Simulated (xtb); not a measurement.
xtb input:

```bash
xtb mol.xyz --gfn 2 --sp --chrg 0 --uhf 0
```
mol.xyz:
```
4

As     0.00033660     0.00016035     0.07075368
H     -0.77588161    -1.00630342    -0.77234040
H     -0.48756954     1.16924784    -0.77864239
H      1.25234329    -0.16823587    -0.78388871
```

Task: What final total energy does it print?

Result: -3.87892 Eh (GFN2-xTB).
